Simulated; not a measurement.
# Which method gave which barrier?

Saddle point of CH$_{6}$AlClO, closed shell (CH₄AlCl ([CH3][AlH][Cl]) + H₂O → CH₄AlClO ([CH3][Al]([OH])[Cl]) + H₂; bonds formed: H2–H5; dative contacts that become bonds: Al1–O6; bonds broken: Al1–H2, H5–O6), PBE0-D4/def2-TZVP structure:

| atom | x (Å) | y (Å) | z (Å) |
| --- | --- | --- | --- |
| Al1 | -0.2286 | -0.0386 | 0.4153 |
| H2 | 0.3882 | -1.6552 | 0.7601 |
| C3 | -0.7139 | 0.2787 | -1.4265 |
| Cl4 | -1.4706 | 0.5661 | 2.0164 |
| H5 | 1.1887 | -0.9753 | 0.9764 |
| O6 | 1.5434 | 0.1953 | 0.9028 |
| H7 | 0.0448 | -0.1040 | -2.1140 |
| H8 | -0.8296 | 1.3500 | -1.6170 |
| H9 | -1.6656 | -0.1988 | -1.6748 |
| H10 | 1.7435 | 0.5817 | 1.7614 |

Basis: def2-TZVPP, with def2-QZVPP for the basis limit; cores frozen in the correlated methods. Extrapolation: Hartree–Fock as exp(−7.88 √X), correlation as X^−2.97. Four methods, as single points on the PBE0-D4 structures, gave these electronic barriers from the start structure: 0.387, 0.563, 0.852, 1.182 eV.

(1) The methods were, in alphabetical order, BHLYP-D4, HF, r2SCAN-D4, SPW92. Which gave which? (Judge from chemistry; the calculation decides.)

The T1 diagnostic stays at or below 0.011.

Results:

(1) Computed: SPW92 0.387; r2SCAN-D4 0.563; BHLYP-D4 0.852; HF 1.182 eV. For comparison, CCSD(T) at an estimated basis limit (MP2 extrapolated from triple and quadruple zeta, plus CCSD(T) − MP2 in triple zeta) gives 0.774 eV.

The step is the kind of ligand exchange by which a precursor binds to a hydroxyl group, or is hydrolysed, in atomic layer deposition of oxides.

Labels in which every atom is bracketed show which atoms are joined, not bond orders.

For scale, one of the runs: CCSD(T)/def2-TZVPP, 230 basis functions, launched by `dft run in.yaml --threads 4 --pin off --events-out ev --progress --plain --max-ram 9574MiB`. Time: 100 s of wall clock on 4 CPU threads of an Intel Xeon; the host was shared. Peak host memory: 3.8 GiB.
